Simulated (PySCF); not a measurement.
C7H10N: g tensor and hyperfine couplings

Compound: C7H10N (doublet state).
Geometry (GFN2-xTB, Å), atoms numbered from 1 in this order:
```xyz
18
C7H10N angstrom
C      1.7717   -0.4201   -0.7861
C      0.9456   -0.2133    0.5002
C      0.6512    1.2358    0.7021
C     -0.5551    1.7862    0.3409
C     -1.5739    1.0424   -0.2066
C     -1.4065   -0.4155   -0.4612
C     -0.3321   -1.0053    0.4188
N     -0.4123   -2.0726    1.0752
H      1.9466   -1.4809   -0.9497
H      2.7303    0.0841   -0.6916
H      1.2492   -0.0059   -1.6453
H      1.5303   -0.6049    1.3392
H      1.4293    1.8463    1.1308
H     -0.7155    2.8431    0.5048
H     -2.5222    1.4929   -0.4524
H     -2.3540   -0.9470   -0.3220
H     -1.0996   -0.5789   -1.5038
H     -1.2918   -2.5801    0.9948
```

Identity: `[H]/N=C1\C[CH]C=C[C@@H]1C` [radical].

Method: PySCF 2.14.0, UKS B3LYP, pcH-1 on C H N, non-relativistic, mean-field spin-orbit, GIAO. Isolated species at its GFN2-xTB geometry (one conformer only). A GFN2-xTB geometry isn't a minimum of the functional, and hyperfine couplings can be far from their values at a DFT geometry. No stability test was run, so a lower SCF solution isn't excluded. ⟨S²⟩ is 0.774 where a pure state has 0.75.

```json
{"g1, g2, g3": "2.00222, 2.00268, 2.00292", "g_iso": "2.00261", "Form of g": "rhombic: the two nearest values differ by 34 % of g3 − g1", "⟨S²⟩": "0.7742 (exact 0.7500)", "α and β electrons": "30, 29", "Total energy": "-327.47918 Eh", "Basis functions": "300"}
```

Hyperfine couplings atom by atom, in MHz; T1 to T3 are the principal values of the dipolar part; ρ(0) is the spin density at the nucleus:

| atom | isotope | a_iso | T1 | T2 | T3 | Mulliken spin population | ρ(0) (bohr⁻³) |
| --- | --- | --- | --- | --- | --- | --- | --- |
| C1 | 13C | 51.2 | -3.3 | -3.1 | 6.4 | 0.03 | 0.0456 |
| C2 | 13C | -17.3 | -1.1 | 0.3 | 0.8 | -0.05 | -0.0154 |
| C3 | 13C | 55.3 | -50.6 | -48.8 | 99.4 | 0.65 | 0.0492 |
| C4 | 13C | -46.0 | -27.5 | 10.9 | 16.6 | -0.25 | -0.0409 |
| C5 | 13C | 55.9 | -51.5 | -49.6 | 101.1 | 0.65 | 0.0498 |
| C6 | 13C | -19.6 | -1.1 | 0.2 | 0.9 | -0.05 | -0.0174 |
| C7 | 13C | 3.8 | -2.3 | -0.4 | 2.7 | 0.01 | 0.0034 |
| N8 | 14N | 2.3 | -1.0 | -0.2 | 1.2 | 0.00 | 0.0072 |
| H9 | 1H | 9.1 | -1.9 | -1.4 | 3.3 | 0.01 | 0.0020 |
| H10 | 1H | -2.1 | -3.3 | -1.7 | 5.0 | 0.00 | -0.0005 |
| H11 | 1H | -2.2 | -3.1 | -1.2 | 4.3 | 0.00 | -0.0005 |
| H12 | 1H | 26.8 | -3.4 | -2.3 | 5.7 | 0.01 | 0.0060 |
| H13 | 1H | -41.0 | -24.4 | -0.3 | 24.7 | -0.03 | -0.0092 |
| H14 | 1H | 11.3 | -5.0 | -1.2 | 6.2 | 0.01 | 0.0025 |
| H15 | 1H | -41.7 | -24.7 | -0.4 | 25.1 | -0.03 | -0.0093 |
| H16 | 1H | 27.1 | -3.4 | -2.3 | 5.7 | 0.01 | 0.0061 |
| H17 | 1H | 88.2 | -3.1 | -2.5 | 5.6 | 0.04 | 0.0197 |
| H18 | 1H | 8.3 | -1.5 | -0.8 | 2.3 | 0.00 | 0.0019 |

The Mulliken spin populations are largest on C5 (+0.65), C3 (+0.65) and C4 (-0.25). The positive populations add up to 1.41 and the negative ones to -0.41, together 2S = 1. The angles at C5 add up to 360.0°, so it is planar; its axial dipolar tensor and the negative coupling of its proton fit spin in a p orbital normal to that plane.

Axes: g2 points within 6° of the C5–C6 bond.

Under fast tumbling the dipolar parts average out, and these isotropic splittings remain (the largest six): 1 × 1H (H17, I = 1/2, 2 lines) with 3.15 mT, 1 × 1H (H15, I = 1/2, 2 lines) with 1.49 mT, 1 × 1H (H13, I = 1/2, 2 lines) with 1.46 mT, 1 × 1H (H16, I = 1/2, 2 lines) with 0.97 mT, 1 × 1H (H12, I = 1/2, 2 lines) with 0.95 mT and 1 × 1H (H14, I = 1/2, 2 lines) with 0.40 mT.

Means are taken over nuclei equivalent by connectivity, which assumes that they swap fast. The three 1H nuclei of mean +1.6 MHz run from -2.2 to 9.1 MHz in the frozen geometry.

The 13C coupling of C5 (55.9 MHz) shows only in satellite lines or after enrichment, since that isotope makes up about 1.07 % of natural carbon.

The run took 1.7 min (grids of density and orbitals included) on one thread of an Arm Neoverse V1, no GPU, shared host with 32 logical CPUs at a one-minute load of 45, and the process peaked at 0.97 GiB of memory.
